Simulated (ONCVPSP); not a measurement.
# Building the ONCV potential for Yb (PBEsol, scalar-relativistic).

```
Element                 : Yb (Z = 70)
Generator               : ONCVPSP 4.0.1
Type                    : optimised norm-conserving Vanderbilt (ONCV)
Functional              : PBEsol
Relativity              : scalar-relativistic
Frozen core             : [Xe] 4f13
Valence charge          : 3
Reference configuration : 5d1 6s2
Partial waves           : 6s: rc 2.75 bohr, ncon 4, nbas 8, qcut 2.1 1/bohr, 2 projectors, debl 1.3 Ha; p scattering state at 0.21 Ha: rc 2.65 bohr, ncon 3, nbas 6, qcut 3.4 1/bohr, 2 projectors, debl 0.5 Ha; 5d: rc 3.05 bohr, ncon 4, nbas 8, qcut 4.3 1/bohr, 2 projectors, debl 3.7 Ha
Local potential         : polynomial inside 2.60 bohr (lpopt 5, dvloc0 -1 Ha)
Core correction         : Teter function, fcfact 5.5, rcfact 1.15
```

All-electron outer shells of the reference configuration (PBEsol, scalar-relativistic, ld1.x):

```tsv
shell	level (eV)	outermost node (bohr)	outermost maximum (bohr)
4f	-9.64	–	0.48
6s	-4.59	1.44	3.08
5d	-1.88	0.70	1.85
```

Results:

* Cutoffs needed: 7.1 Ha and 8.6 Ha (the cutoffs (Ha) at which the residual kinetic energy of the hardest occupied pseudo-wave falls to 1 and 0.1 mHa per electron) The cutoffs count occupied waves only; projector 2 of the d channel, the hardest unoccupied one, needs 18 Ha at the loose tolerance.
* Ghost test: ghosts flagged at negative energy: p at -30.4 eV; GHOST(+) flagged for s at 12.7 eV; a true bound ghost makes a file unfit for plane-wave use
* Configuration tests: 1 of 4 tests not solved or not reliable; not counted: 5d0 6s2 6p1 (all-electron energy unsafe for a near-neutral lanthanide with less than one 5d electron, printed error +10 meV)
* rms error of d²Exc/dni dnj: 14.03 mHa without and 5.55 mHa with the model core

Generation and tests took about 4.9 s on one core of a shared server CPU.
